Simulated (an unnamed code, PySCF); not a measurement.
In(F)(OH)2(NH3) (FH₅InNO₂), SMILES N.[OH][In]([OH])[F] (of its parts, which are bonded in the computed structure), neutral, multiplicity 1. Atoms are numbered in the order given.

```xyz
10

In    -0.0303     0.1399     0.1828
F      1.8220     0.8103    -0.0614
O     -0.2786    -1.5869     1.1832
H     -0.5676    -1.4576     2.0959
O     -1.4709     1.5159    -0.0873
H     -1.0602     2.3877    -0.1783
N      0.1486    -1.1289    -1.7277
H     -0.5078    -0.9576    -2.4899
H      0.0491    -2.0985    -1.4176
H      1.0996    -0.9952    -2.0778
```

Geometry: r2SCAN-D4/def2-SVP. The structure was generated by enumeration; whether it is a known compound was not checked. The def2 effective core potentials stand for the cores of In; spin–orbit coupling is left out. One conformer was computed; it need not be the lowest.

Two levels are set side by side: PBE-D3(BJ)/def2-SVP (unnamed code) and r2SCAN-D4/def2-SVP (unnamed code). Each level has its own optimised geometry; the coordinates shown are those of the second. Frequencies come from the Hessian of PySCF at each geometry. Differences are taken from unrounded values.

```csv
quantity,r2SCAN-D4,PBE-D3(BJ),PBE-D3(BJ) minus r2SCAN-D4
mean bond length (Å),1.478,1.494,0.015
bond In1–F2 (Å),1.985,2.013,0.028
bond In1–O3 (Å),2.011,2.028,0.017
bond In1–O5 (Å),2.010,2.033,0.022
bond In1–N7 (Å),2.300,2.327,0.027
bond O3–H4 (Å),0.966,0.976,0.010
bond O5–H6 (Å),0.968,0.978,0.010
bond N7–H8 (Å),1.020,1.027,0.007
bond N7–H9 (Å),1.023,1.028,0.006
bond N7–H10 (Å),1.022,1.032,0.009
highest harmonic wavenumber (cm⁻¹),3855,3719,-136
mean harmonic wavenumber (cm⁻¹),1191,1160,-31
zero-point energy (kcal/mol),40.85,39.79,-1.06
```
